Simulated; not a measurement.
C3H8O2, charge -1, doublet, at the geometry of the source list (a state made from the parent by changing its charge; the spin is typed, not shown lowest) (a gas-phase anion, which may not be bound at this level), with bond 10-3 at 1.4 times its length; SC-NEVPT2/6-31G, CASSCF(3,4).

The input:
Input:
```yaml
crystal:
  periodic: [false, false, false]
  atoms:
    - {symbol: C, position_ang: [1.49720000, 0.21320000, 0.26280000]}
    - {symbol: C, position_ang: [0.09260000, 0.38480000, -0.30340000]}
    - {symbol: O, position_ang: [-0.62260000, 1.41640000, 0.35160000]}
    - {symbol: C, position_ang: [-0.71760000, -0.91830000, -0.22210000]}
    - {symbol: O, position_ang: [-1.99590000, -0.75330000, -0.77500000]}
    - {symbol: H, position_ang: [2.03290000, 1.15840000, 0.22020000]}
    - {symbol: H, position_ang: [1.44990000, -0.11590000, 1.30060000]}
    - {symbol: H, position_ang: [2.04520000, -0.52830000, -0.31090000]}
    - {symbol: H, position_ang: [0.13980000, 0.70700000, -1.34930000]}
    - {symbol: H, position_ang: [-0.59348000, 1.17896000, 1.68202000]}
    - {symbol: H, position_ang: [-0.22410000, -1.71630000, -0.78100000]}
    - {symbol: H, position_ang: [-0.79670000, -1.22750000, 0.83500000]}
    - {symbol: H, position_ang: [-2.29880000, 0.13310000, -0.53030000]}
basis:
  gaussian:
    orbitals: 6-31G
total_charge: -1
correlation: {method: sc_nevpt2, electrons: all, active_space: {window: {electrons: 3, orbitals: 4}}}
magnetization: {spin_polarized: false, initial_magnetization: 1}
```

Output, abridged:

```
Functional definition: HF
787 factors; integrals over basis functions are off by at most 2.5e-4 eV
mean field evaluation 1: about -7281.8250 eV, gradient 3.2e1 eV
mean field evaluation 2: about -7281.8357 eV, gradient 3.2e1 eV
mean field evaluation 4: about -7284.7528 eV, gradient 5.1e0 eV
mean field evaluation 8: about -7284.8226 eV, gradient 1.7e-1 eV
mean field -7284.82287633 eV, -267.7123028749 hartree, gradient 1.4e-6 eV, S^2 0.750000; 0 other end points of the search recorded, 0 dependent functions left out
reference -7284.82287633 eV, -267.7123028749 hartree; 22, 21 occupied and 39, 40 virtual orbitals, 787 factors
state -7285.54820372 eV, -267.7389581647 hartree
state -7285.54820372 eV, -267.7389581647 hartree; corrected -7299.29868407 eV, -268.2442789972 hartree
Total energy: -7299.29868407 eV, -268.2442789972 hartree
```
